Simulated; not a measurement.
`[CH3][AlH][SiH2][SnH3]` + H–F → `F[SiH2][SnH3]` + `[CH3][AlH2]`  (cleavage of the Si–Al bond)

Calculated with an electronic-structure code (gas phase, PBE0-D4/def2-TZVP geometries, no zero-point term in ΔE). CCSD(T)/CBS is the MP2 limit (def2-TZVPP, def2-QZVPP) plus CCSD(T) − MP2 in def2-TZVPP, frozen cores. This one scheme is used for every species. DFT in def2-TZVPP. def2 core potentials past Kr. For Sn outer-core shells are correlated without core-valence functions, which leaves a few kJ/mol of doubt a bond. Each species was taken in one conformer, which may not be the lowest.

Task: Is it downhill or uphill in electronic energy at CCSD(T)/CBS, and by how much? (Best estimate.)

Result: the program gave: Downhill: ΔE = -0.97 eV.

Task: What do these levels give: PBE-D4, B2PLYP, MP2/def2-TZVPP, CCSD/def2-TZVPP, MP2/def2-QZVPP, SCS-MP2/def2-QZVPP? (An estimate is asked.)

Result: the program gave: PBE-D4 -0.81, B2PLYP -1.13, MP2/def2-TZVPP -1.02, CCSD/def2-TZVPP -1.03, MP2/def2-QZVPP -1.03, SCS-MP2/def2-QZVPP -1.12 eV.

Largest T1 diagnostic among the species: 0.013.

From PBE to PBE0 (25 % exact exchange), in def2-TZVPP and without D4, ΔE moves by −0.03 eV. The D4 term adds +0.08 eV with B3LYP and +0.05 eV with PBE0; it sums over pairs of atoms, weighted by their polarisabilities, and B3LYP, whose exchange is more repulsive, gets the larger term.

B3LYP here is the variant with VWN-RPA as its local correlation; programs differ in this.

Wall times of runs on species here (2 to 13 atoms): PBE-D4/def2-TZVPP single point (4 runs), 0.2 to 2.8 s each on 2 to 4 threads; CCSD(T)/def2-QZVPP single point (2 runs), 0.75 s to 6.2 min each on 2 threads. They ran on Arm Neoverse V1 or Arm Neoverse V2 (where recorded). Some hosts were shared, so the times are rough. The program was a development build.
